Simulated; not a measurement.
The numbers below are computed, except where a source is named.
Kinetic energies: the exact non-interacting value of the Kohn-Sham orbitals and orbital-free approximations, in hartree. Species: Ba2+ [Xe]; Ra [Rn] 7s2; As3+ [Ar] 3d10 4s2; Rf2+ [Rn] 5f14 7s2. Code: a radial shooting solver on a logarithmic mesh with Libxc functionals. Model: non-relativistic Kohn-Sham, r2SCAN, spin-polarised, spherical densities, point nucleus; meta-GGA in the generalised Kohn-Sham scheme. Every spin shell is full or empty, so the densities are truly spherical. Functionals are evaluated on that one density, not self-consistently.

| functional | Ba2+ | Ra | As3+ | Rf2+ |
|---|---|---|---|---|
| exact | 7883.13 | 23093.9 | 2232.43 | 34335.2 |
| Thomas-Fermi | 7477.6 | 22065 | 2096.6 | 32885 |
| von Weizsacker | 3159.1 | 7919.6 | 1068.6 | 11128 |
| LC94 | 7886.8 | 23105 | 2232.3 | 34352 |
| APBEK | 7890.5 | 23110 | 2234.2 | 34357 |
| Perdew 92 | 7829.3 | 22947 | 2215.6 | 34124 |
| PG1 | 9018.3 | 25860 | 2632.0 | 38191 |
| DePristo-Kress | 7873.0 | 23053 | 2230.1 | 34271 |
| Ernzerhof | 7849.2 | 22991 | 2223.5 | 34184 |

Cost: 4 timed runs behind this took 0.25 to 0.5 s of wall time each, on one thread (processor not recorded).
